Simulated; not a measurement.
F$_{4}$Ti (SMILES [F][Ti]([F])([F])[F]), singlet, at a GFN2-xTB geometry (such geometries of metal compounds can be far from the true shape).

The input:
Input:
```yaml
crystal:
  periodic: [false, false, false]
  atoms:
    - {symbol: Ti, position_ang: [-0.00000000, 0.00000000, -0.00000000]}
    - {symbol: F, position_ang: [1.09605918, 0.78825549, -1.02006553]}
    - {symbol: F, position_ang: [0.83942245, -1.05573028, 1.02177770]}
    - {symbol: F, position_ang: [-1.10669132, -0.87768495, -0.93173471]}
    - {symbol: F, position_ang: [-0.82879031, 1.14515974, 0.93002254]}
basis:
  gaussian:
    orbitals: cc-pVQZ
hamiltonian:
  xc: pbe
```

**Question.** What does this run give for the total energy, number of basis functions?

**Answer.** 
```yaml
total_energy: -1248.7727 Eh
number_of_basis_functions: 324
```
